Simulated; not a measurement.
Kinetic energies: the exact non-interacting value of the Kohn-Sham orbitals and orbital-free approximations, in hartree. Species: As3+ [Ar] 3d10 4s2; Ac+ [Rn] 7s2. Method: non-relativistic Kohn-Sham, PBE, spin-polarised, spherical densities, point nucleus; computed with a radial shooting solver on a logarithmic mesh with Libxc functionals. Every spin shell is full or empty, so the densities are truly spherical. Functionals are evaluated on that one density, not self-consistently.

functional         As3+      Ac+
exact           2232.13  23720.9
Thomas-Fermi     2096.0    22666
von Weizsacker   1067.9   8101.3
TF + vW          3163.9    30768
TF + vW/5        2309.6    24287
LC94             2231.6    23730
APBEK            2233.5    23735
revAPBEK         2238.6    23766
Perdew 92        2214.9    23568
Thakkar          2220.8    23533
Pearson          2206.0    23533
LKT              2736.1    27350
PG1              2630.9    26547
DePristo-Kress   2229.4    23677
Ernzerhof        2222.8    23613

Run times: of two timed runs behind this, the shorter took 0.25 s of wall time and the longer 0.46 s, on one thread (processor not recorded).
